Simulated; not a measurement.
Values are calculated unless marked as measured or tabulated.
Species: the plutonium ion Pu3+. Configuration: [Rn] 5f4 7s1 (not the ground configuration). Level of theory: scalar-relativistic Kohn-Sham, r2SCAN, spin-unpolarised, spherical densities, finite nucleus; meta-GGA in the generalised Kohn-Sham scheme; Fermi nuclear charge, rms radius 5.8948 fm (a radial shooting solver on a logarithmic mesh with Libxc functionals).

X-ray form factor f0, the Fourier transform of the density (f0(0) = 91):

sin(theta)/lambda (1/angstrom),f0 (electrons)
0.05,89.956
0.1,87.133
0.15,83.221
0.2,78.859
0.25,74.458
0.3,70.244
0.4,62.756
0.5,56.557
0.6,51.339
0.8,42.875
1,36.380
1.25,30.140
1.5,25.176
2,18.206

Time and hardware: the calculation behind this needed 0.21 s of wall time on one thread (processor not recorded).
